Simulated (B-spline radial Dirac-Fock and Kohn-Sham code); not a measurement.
**Compton profile of Ra⁴⁹⁺**

System: Ra⁴⁹⁺, [Kr] 4d3.

Level of theory: the impulse approximation on Dirac-Fock orbitals of the configuration average with a finite nucleus; an atomic code on a B-spline grid. pz is in atomic units of momentum; subshell profiles are per electron, for a selection of subshells; open shells are spread over both j values by their weights.

```csv
pz,J total,J 3p3/2,J 4s1/2,J 4p3/2,J 4d5/2
3,1.417,0.0388,0.0596,0.0660,0.0531
4,1.305,0.0381,0.0391,0.0570,0.0517
5,1.176,0.0370,0.0248,0.0447,0.0485
7,0.9229,0.0329,0.0144,0.0211,0.0360
10,0.6618,0.0232,0.0131,0.00765,0.0143
15,0.4164,0.00838,0.00384,0.00596,0.00336
20,0.2566,0.00265,0.00154,0.00200,0.00306
30,0.1085,0.00174,0.000915,0.000514,0.00110
40,0.05330,0.00121,0.000200,0.000413,0.000263
60,0.01766,0.000299,4.78e-05,0.000108,1.81e-05
100,0.004041,2.00e-05,2.53e-05,7.08e-06,< 1e-6
```

Q: What is the peak value J(0), and which subshell contributes most to it?

A: J(0) = 1.568. The 4p3/2 subshell gives the largest part, 18 %.

Mean momentum ⟨p⟩ by subshell (a.u.): 1s1/2 102, 2s1/2 36.5, 2p1/2 47.5, 2p3/2 39.3, 3s1/2 18.5, 3p1/2 22.0, 3p3/2 19.6, 3d3/2 23.4, 3d5/2 22.7, 4s1/2 11.2, 4p1/2 12.5, 4p3/2 11.7, 4d3/2 13.2, 4d5/2 12.9.

Values without a named source are computed, but for edge energies of neutral atoms, which are taken from tables.
